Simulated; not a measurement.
The protactinium ion Pa+ inside a hard spherical wall (all orbitals vanish at R), configuration held at [Rn] 5f2 7s2 and not refilled when levels cross. Calculated with a radial shooting solver on a logarithmic mesh with Libxc functionals: scalar-relativistic Kohn-Sham, PBEsol, spin-polarised, spherical densities, finite nucleus; open shells are filled with parallel spins first (spin-orbit coupling, left out, can overturn this in heavy ions); Fermi nuclear charge, rms radius 5.6995 fm. Eigenvalues in eV for spin up, with the zero of energy where the potential of the charges vanishes at infinity; a dash marks a level that is unbound or too diffuse for the functional's potential to be trusted. A positive occupied level is held by the wall or, in an anion where self-interaction has pushed it up, behind a barrier. The pressure on the wall is -dE/dV.

| R (bohr) | E (hartree) | kinetic (hartree) | e(6s) | e(6p) | e(5f) | e(7s) | e(6d, empty) | e(7p, empty) | pressure (GPa) |
|---|---|---|---|---|---|---|---|---|---|
| free | -27183.7295 | 31783.892 | -53.457 | -30.011 | -10.012 | -9.878 | -8.874 | -5.737 | 0 |
| 15 | -27183.7295 | 31783.892 | -53.456 | -30.011 | -10.012 | -9.878 | -8.874 | -5.737 | < 0.0001 |
| 10 | -27183.7291 | 31783.898 | -53.431 | -29.986 | -9.987 | -9.857 | -8.853 | -5.644 | 0.0142 |
| 8 | -27183.7232 | 31783.956 | -53.232 | -29.795 | -9.793 | -9.667 | -8.681 | -5.127 | 0.299 |
| 6 | -27183.6538 | 31784.408 | -52.129 | -28.760 | -8.705 | -8.179 | -7.611 | -2.123 | 5.93 |
| 5 | -27183.4740 | 31785.345 | -50.539 | -27.303 | -7.086 | -5.111 | -5.758 | 3.183 | 29.7 |
| 3.5 | -27181.7419 | 31793.271 | -42.673 | -19.489 | 1.702 | 16.978 | 6.034 | 34.889 | 586 |

Cost: 7 timed runs behind this needed 0.4 to 0.47 s of wall time each (median 0.44 s), on one thread (processor not recorded).
